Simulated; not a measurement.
The numbers below are computed, except where a source is named.
All-electron atom: Cf69+ in [Ar] 3d10 4s1.

Level of theory: non-relativistic Kohn-Sham, LB94 model potential, spin-polarised, spherical densities, point nucleus; open shells are filled with parallel spins first (spin-orbit coupling, left out, can overturn this in heavy ions); relativity is left out, which matters for an element this heavy (a radial shooting solver on a logarithmic mesh with Libxc functionals).

Energy parts (eV):
| part | energy |
|---|---|
| kinetic | 693621.64 |
| electron-nucleus | -1479747.65 |
| Hartree | 101135.13 |
(The LB94 potential has no energy functional, so no total or exchange-correlation energy is given.)

Orbitals (lengths in bohr, moments of r in powers of bohr; r(90%) holds 90 % of the orbital's charge):
orbital  occ.  eigenvalue (eV)  <1/r>  r(90%)       <r^4>
1s up       1        -119358.9  97.49  0.0274   2.529e-07
1s down     1        -119356.5  97.49  0.0274   2.530e-07
2s up       1        -24647.59  23.25  0.0981  0.00003860
2s down     1        -24646.45  23.25  0.0981  0.00003861
2p up       3        -24066.85  23.30  0.0870  0.00002377
2p down     3        -24065.96  23.30  0.0870  0.00002377
3s down     1        -9399.095  9.427   0.225    0.001100
3s up       1        -9397.867  9.435   0.225    0.001096
3p down     3        -9121.911  9.397   0.217   0.0009364
3p up       3        -9121.006  9.402   0.217   0.0009333
3d down     5        -8617.231  9.334   0.193   0.0005738
3d up       5        -8617.074  9.337   0.193   0.0005720
4s down     0        -4931.182  5.004   0.411     0.01259
4s up       1        -4920.202  4.995   0.411     0.01265

The highest occupied level is 4s up at -4920.2 eV. The configuration is held as typed, so some empty levels lie below it. The electron density at the nucleus is 6.798e+05 e/bohr^3. For comparison, the ionisation energy in NIST's Atomic Spectra Database is 5520 eV (theoretical). In exact Kohn-Sham theory the highest level is minus the ionisation energy, but local and semilocal functionals leave it too shallow, through self-interaction and a potential that decays too fast; potentials with the right tail come closer. The density falls to 0.001 e/bohr^3 at r = 0.68 bohr. The spin density at the nucleus is 3113 e/bohr^3 (1s 9, 2s 2, 3s 12, 4s 3090). Summed over all electrons, <r^2> = 0.5170 bohr^2, which gives a Langevin (diamagnetic) susceptibility term of -0.409 x 10^-6 cm^3/mol.

The calculation behind this took 0.16 s of wall time on one thread (processor not recorded).
